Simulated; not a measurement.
Spin polarisation of the 5f12 shell in the fermium ion Fm2+. Start: [Rn] 5f(up 6, down 6); electrons of 5f are moved from spin down to spin up, other shells keep equal spins. Calculated with a radial shooting solver on a logarithmic mesh with Libxc functionals: scalar-relativistic Kohn-Sham, BLYP, spin-polarised, spherical densities, finite nucleus; Fermi nuclear charge, rms radius of each element as measured or else 0.836 A^(1/3) + 0.57 fm.

| moment (Bohr magnetons) | E - E(0) (eV) | e(5f up) (eV) | e(5f down) (eV) | 6p down minus up (eV) | 6s down minus up (eV) | 5d down minus up (eV) |
|---|---|---|---|---|---|---|
| 0 | 0.000 | -19.540 | -19.540 | 0.000 | 0.000 | 0.000 |
| 0.5 | -0.035 | -19.679 | -19.397 | 0.173 | 0.253 | 0.305 |
| 1 | -0.141 | -19.814 | -19.250 | 0.346 | 0.506 | 0.609 |
| 1.5 | -0.318 | -19.945 | -19.098 | 0.519 | 0.759 | 0.914 |
| 2 | -0.565 | -20.071 | -18.942 | 0.692 | 1.012 | 1.218 |

At moment 2 the spin-polarisation energy is -0.565 eV and the 5f exchange splitting 1.129 eV, that is 0.564 eV per Bohr magneton; E = -I m^2/4 would give I = 0.565 eV.

Time and hardware: 5 timed runs behind this took 0.38 s of wall time each, on one thread (processor not recorded).
